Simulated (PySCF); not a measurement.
Isomers of C5H7ClN2Si, mass 158.007 u with the commonest isotopes. Computed with CAM-B3LYP/def2-SVPD in PySCF (dipole) on a GFN2-xTB geometry, gas phase. One conformer each, none proved a minimum here; rigid rotors.

Task: Order these by rotational constant C, smallest first.
A. `[CH2:1]=[N:2][CH2:3][Si@@H:4]([Cl:5])/[CH:6]=[CH:7]/[C:8]#[N:9]` with C1–N2–C3–Si4 -110°, N2–C3–Si4–Cl5 -174°, C3–Si4–C6–C7 24°
B. `[CH2:1]=[CH:2][c:3]1[cH:4][c:5]([Cl:6])[n:7]([SiH3:8])[n:9]1` with C1–C2–C3–C4 1°
C. `[N:1]#[C:2][CH2:3][CH2:4][Si@@H:5]([Cl:6])[CH2:7][C:8]#[N:9]` with C2–C3–C4–Si5 -59°, C3–C4–Si5–Cl6 -37°, C4–Si5–C7–C8 58°
D. `[CH2:1]=[N:2][CH2:3][Si@H:4]([Cl:5])/[CH:6]=[CH:7]\[C:8]#[N:9]` with C1–N2–C3–Si4 -114°, N2–C3–Si4–Cl5 178°, C3–Si4–C6–C7 45°
E. `[N:1]#[C:2][CH:3]([C:4]#[N:5])[C@@H:6]([Cl:7])[CH2:8][SiH3:9]` with C2–C3–C6–Cl7 173°, C3–C6–C8–Si9 -174°
F. `[SiH3:1][NH:2][c:3]1[cH:4][cH:5][c:6]([Cl:7])[n:8][cH:9]1` with Si1–N2–C3–C4 2°

Result: F (457.5 MHz), A (483.7 MHz), B (571.1 MHz), E (662.9 MHz), C (717.2 MHz), D (742.2 MHz).

Task: Order these by rotational constant B, largest first.
A. `[N:1]#[C:2][CH:3]([C:4]#[N:5])[C@@H:6]([Cl:7])[CH2:8][SiH3:9]` with C2–C3–C6–Cl7 173°, C3–C6–C8–Si9 -174°
B. `[CH2:1]=[CH:2][c:3]1[cH:4][c:5]([Cl:6])[n:7]([SiH3:8])[n:9]1` with C1–C2–C3–C4 1°
C. `[N:1]#[C:2][CH2:3][CH2:4][Si@@H:5]([Cl:6])[CH2:7][C:8]#[N:9]` with C2–C3–C4–Si5 -59°, C3–C4–Si5–Cl6 -37°, C4–Si5–C7–C8 58°
D. `[CH2:1]=[N:2][CH2:3][Si@@H:4]([Cl:5])/[CH:6]=[CH:7]/[C:8]#[N:9]` with C1–N2–C3–Si4 -110°, N2–C3–Si4–Cl5 -174°, C3–Si4–C6–C7 24°
E. `[SiH3:1][NH:2][c:3]1[cH:4][cH:5][c:6]([Cl:7])[n:8][cH:9]1` with Si1–N2–C3–C4 2°

Result: C (961.0 MHz), A (806.7 MHz), B (782.5 MHz), D (746.5 MHz), E (504.6 MHz).

Task: Order these by rotational constant A, largest first.
A. `[CH2:1]=[N:2][CH2:3][Si@H:4]([Cl:5])/[CH:6]=[CH:7]\[C:8]#[N:9]` with C1–N2–C3–Si4 -114°, N2–C3–Si4–Cl5 178°, C3–Si4–C6–C7 45°
B. `[CH2:1]=[N:2][CH2:3][Si@@H:4]([Cl:5])/[CH:6]=[CH:7]/[C:8]#[N:9]` with C1–N2–C3–Si4 -110°, N2–C3–Si4–Cl5 -174°, C3–Si4–C6–C7 24°
C. `[CH2:1]=[CH:2][c:3]1[cH:4][c:5]([Cl:6])[n:7]([SiH3:8])[n:9]1` with C1–C2–C3–C4 1°
D. `[N:1]#[C:2][CH2:3][CH2:4][Si@@H:5]([Cl:6])[CH2:7][C:8]#[N:9]` with C2–C3–C4–Si5 -59°, C3–C4–Si5–Cl6 -37°, C4–Si5–C7–C8 58°
E. `[SiH3:1][NH:2][c:3]1[cH:4][cH:5][c:6]([Cl:7])[n:8][cH:9]1` with Si1–N2–C3–C4 2°
F. `[N:1]#[C:2][CH:3]([C:4]#[N:5])[C@@H:6]([Cl:7])[CH2:8][SiH3:9]` with C2–C3–C6–Cl7 173°, C3–C6–C8–Si9 -174°

Result: E (4642 MHz), C (2064 MHz), F (1471 MHz), A (1332 MHz), D (1265 MHz), B (1214 MHz).

```
                    SMILES  point group  Ia (u·Å²)  Ib (u·Å²)  Ic (u·Å²)      κ  μa (D)  μb (D)  μc (D)
N#CC(C#N)[C@@H](Cl)C[SiH3]           C1     343.54     626.50     762.36  -0.64    2.24    0.25    2.31
    C=Cc1cc(Cl)n([SiH3])n1            –     244.90     645.86     884.85  -0.72    0.82    0.36    0.01
   C=NC[Si@@H](Cl)/C=C/C#N           C1     416.21     676.96    1044.77  -0.28    4.47    2.77    0.79
      N#CCC[Si@@H](Cl)CC#N           C1     399.57     525.88     704.63  -0.11    3.88    1.18    2.50
    C=NC[Si@H](Cl)/C=C\C#N           C1     379.44     520.91     680.96  -0.23    0.50    0.08    2.94
       [SiH3]Nc1ccc(Cl)nc1      near Cs     108.86    1001.54    1104.53  -0.98    4.51    0.74    0.02
```

Timing: 6 timed runs behind this (TDDFT CAM-B3LYP/def2-SVPD; inputs of 16 atoms) took 2.1 to 2.7 min of wall time each (median 2.3 min), on one thread of Arm Neoverse N1 or Intel Xeon at 2.5 GHz. The hosts were shared, so the times are rough.
